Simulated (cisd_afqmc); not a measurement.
Input (AFQMC/CISD/cc-pV(D+d)Z; cisd_afqmc is a phaseless AFQMC code with CISD trial states that reads the integrals written by the unnamed code): A basis named .json is the Basis Set Exchange file of that set.

Unnamed-code input:
```python
import cisd_afqmc

open("ham.yaml", "w").write("""\
crystal:
  periodic: [false, false, false]
  atoms:
    - {symbol: O, position_ang: [-0.62012083, 0.04304583, 0.91224583]}
    - {symbol: Al, position_ang: [0.61867917, 0.05104583, -0.60315417]}
    - {symbol: H, position_ang: [-1.13652083, 0.72224583, 1.36114583]}
    - {symbol: H, position_ang: [-1.07912083, -0.62365417, 0.07854583]}
    - {symbol: H, position_ang: [-0.86622083, -1.10655417, -0.89665417]}
basis:
  gaussian:
    orbitals: cc-pV_D+d_Z.json
magnetization: {spin_polarized: false}
correlation: {method: ccsd, electrons: outside_noble_gas, hamiltonian_folder: ham}
""")
rep = cisd_afqmc.dft("ham.yaml")
e_ccsd = rep["correlation"]["coupled_cluster"]["energy"]["hartree"]
out = cisd_afqmc.run("ham", e_ccsd, trial="CISD", walkers=2000, populations=1, threads=12, dt=0.005, steps=40, early=24, settle=10, least=100,
    cut=5e-5, rank_cut=2e-4, target=0.0004, seconds=1000, seed=4, memory=62639, gpu=True)
```

Output:

```
orbitals 46, occupied [6], factors 264 of 508, rank of the doubles 112 of 240
E(HF) = -318.464611
E(CCSD) on the cut factors = -318.765558, shift to the whole factors -0.000009
Energy of the trial state on the determinant = -318.765575
  tau behind 7.2 of longer steps, mean of the populations' last blocks
   2.0  -318.77262
   4.0  -318.77386
   6.0  -318.77364
   8.0  -318.77516
  10.0  -318.77384
  12.0  -318.77456
  14.0  -318.77456
  16.0  -318.77369
  18.0  -318.77560
  20.0  -318.77344
  22.0  -318.77418
blocks 100 (0 outliers left out), error by blocks joined: 1: 0.00015, 2: 0.00019, 4: 0.00021, 8: 0.00021
E(AFQMC/CISD) = -318.77425 +/- 0.00021
```
